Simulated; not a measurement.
`O[SiH2][SiH](O)[SiH3]` + `N=C(N)[SeH]` → `N=C(N)[Se][SiH3]` + `O[SiH2][SiH2]O`  (cleavage of the Si–Si bond)

Calculated with an electronic-structure code (gas phase, PBE0-D4/def2-TZVP geometries, no zero-point term in ΔE). CCSD(T)/CBS adds triple-zeta CCSD(T) − MP2 to the extrapolated MP2 energy (def2 sets, frozen cores). DFT in def2-TZVPP. B3LYP here is the variant with VWN-RPA as its local correlation; programs differ in this. For Se outer-core shells are correlated without core-valence functions, which leaves a few kJ/mol of doubt a bond. Scalar relativity is left out up to krypton. One conformer a species, not always the lowest.

```tsv
level	ΔE (kJ/mol)	difference from CCSD(T)/CBS
r2SCAN-D4	-56.9	6.2
PBE0-D4	-53.7	9.4
ωB97X-V	-57.9	5.2
ωB97M-V	-63.2	-0.1
PBE	-48.1	15.0
r2SCAN	-56.8	6.3
PBE0	-53.0	10.1
B3LYP	-55.7	7.4
HF/def2-TZVPP	-66.4	-3.3
MP2/def2-TZVPP	-70.1	-7.0
CCSD/def2-TZVPP	-59.2	3.9
CCSD(T)/def2-TZVPP	-59.5	3.6
HF/def2-QZVPP	-66.5	-3.4
MP2/def2-QZVPP	-72.2	-9.1
SCS-MP2/def2-QZVPP	-69.7	-6.6
CCSD/CBS(def2)	-62.8	0.3
CCSD(T)/CBS	-63.1	0
```

Largest T1 diagnostic among the species: 0.013.

From PBE to PBE0 (25 % exact exchange), in def2-TZVPP and without D4, ΔE moves by −4.8 kJ/mol.

CCSD(T)/CBS has its own doubt, a few kJ/mol and more with outer-core shells, so smaller differences from it don't rank the levels.

Wall times of runs on species here (8 to 13 atoms): PBE0-D4/def2-TZVPP single point (4 runs), 4 to 14 s each; wB97X-V/def2-TZVPP single point (4 runs), 10 to 26 s each; MP2/def2-QZVPP single point (4 runs), 28 to 68 s each; CCSD(T)/def2-TZVPP single point (4 runs), 99 s to 7 min each. They ran on 2 to 4 threads of Arm Neoverse V1 or Intel Xeon at 2.5 GHz (where recorded). Some hosts were shared, and the program was a development build.
